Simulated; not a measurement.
A set of 12 reactions (substitution), with CCSD(T)/CBS values in kJ/mol:

```tsv
reaction	ΔE
`CS/C(C)=C/C(C)=O` + `CB(O)F` → `CC1=CC(C)=[O+][B-](C)(F)O1` + CH₃SH	-29.8
`C[Se]CF` + `[SiH3][SeH]` → `FC[Se][SiH3]` + `C[SeH]`	11.2
`O/C=[C](\S)[InH2]` + HCl → `O/C=C(/S)Cl` + `[InH3]`	77.8
`N/C=C/[SiH2]S` + H–F → `N/C=C\F` + `[SiH3]S`	107.4
`C[Si](C)(F)P` + `O[SiH2]N[SiH2]F` → `CN([SiH2]O)[SiH2]F` + `C[SiH](F)P`	94.9
`[SiH3]OBC=S` + `[OH][AlH2]` → `[AlH2][O]C=S` + `BO[SiH3]`	45.7
`NC[NH][InH2]` + `O[SiH](O)F` → `NCO[SiH](O)F` + `[NH2][InH2]`	30.5
`N=C(I)O[SiH3]` + H–F → `N=C(F)O[SiH3]` + HI	-1.7
`C/C(S)=[CH]/[GaH2]` + NH₃ → `C/C(S)=C/N` + `[GaH3]`	70.5
`C[CH](C)[Al]([Cl])[Cl]` + `[OH][Mg][F]` → `CC(C)[O][Mg][F]` + `[Cl][AlH][Cl]`	53.2
`N=C(F)CN` + `N[SiH2]S` → `N=C(F)S[SiH2]N` + CH₃NH₂	36.8
`CC([SiH3])Cl` + HI → `CC([SiH3])I` + HCl	-29.5
```

Isolated molecules relaxed with PBE0-D4/def2-TZVP; ΔE leaves out vibrations. CBS: MP2 limit from def2 TZ/QZ plus the TZ coupled-cluster correction, frozen cores. This one scheme is used for every species. Double bonds are as drawn, so ΔE can hold a change between cis and trans. Functionals use def2-TZVPP. B3LYP here is the variant with VWN-RPA as its local correlation; programs differ in this. Elements past krypton have def2 core potentials. For Ga, I, In, Mg, Se outer-core shells are correlated without core-valence functions, which leaves a few kJ/mol of doubt a bond. Scalar relativity is left out up to krypton. One conformer a species, not always the lowest. Close contacts that the SMILES don't draw, and that count in the energies: In···N 2.43 Å in `NC[NH][InH2]`; Ga···S 2.63 Å in `C/C(S)=[CH]/[GaH2]`.

(1) Give the mean, mean absolute and largest difference (level minus CCSD(T)/CBS, kJ/mol) for: PBE-D4, r2SCAN-D4, PBE0-D4, B3LYP-D4, ωB97X-V, B2PLYP, PBE, r2SCAN, HF/def2-TZVPP, SCS-MP2/def2-TZVPP, CCSD/def2-TZVPP, MP2/def2-QZVPP, SCS-MP2/def2-QZVPP, HF/CBS(def2). (Estimate.)

The largest T1 diagnostic in the set is 0.018, for `[AlH2][O]C=S` (customary mark 0.02).

CCSD(T)/CBS is a level of theory with its own doubt, and the functionals carry their triple-zeta basis error, so these figures describe this set and don't rank the functionals.

Results:

(1) The calculation gave: 
| level | mean | mean absolute | largest |
| --- | --- | --- | --- |
| PBE-D4 | -7.4 | 9.5 | -19.1 |
| r2SCAN-D4 | -7.7 | 10.0 | -20.0 |
| PBE0-D4 | -6.8 | 8.8 | -18.2 |
| B3LYP-D4 | -8.6 | 10.2 | -21.3 |
| ωB97X-V | -9.4 | 11.7 | -24.5 |
| B2PLYP | -6.6 | 8.1 | -17.7 |
| PBE | -8.9 | 10.9 | -23.5 |
| r2SCAN | -8.0 | 10.5 | -21.5 |
| HF/def2-TZVPP | -14.5 | 19.9 | -49.3 |
| SCS-MP2/def2-TZVPP | -1.7 | 2.7 | -5.5 |
| CCSD/def2-TZVPP | -3.7 | 5.7 | -16.9 |
| MP2/def2-QZVPP | 3.6 | 5.4 | 13.9 |
| SCS-MP2/def2-QZVPP | -0.4 | 2.3 | 8.4 |
| HF/CBS(def2) | -14.8 | 20.1 | -48.2 |

Wall times of runs on species here (2 to 20 atoms): PBE-D4/def2-TZVPP single point (45 runs), 0.2 to 11 s each on 2 to 4 threads, plus one NVIDIA H100 GPU for 3 of the runs; B3LYP-D4/def2-TZVPP single point (45 runs), 0.25 to 15 s each on 2 to 4 threads, plus one NVIDIA H100 GPU for 3 of the runs; MP2/def2-QZVPP single point (34 runs), 4.2 to 57 s each on 2 to 4 threads, plus one NVIDIA H100 GPU for 3 of the runs; PBE0-D4/def2-TZVP vibrational analysis (39 runs), 1.2 s to 6.3 min each on 2 to 4 threads, plus one NVIDIA H100 GPU for one of the runs. They ran on various AMD EPYC, Arm Neoverse and Intel Xeon processors (where recorded). Some hosts and some GPUs were shared with other jobs. The program was a development build.
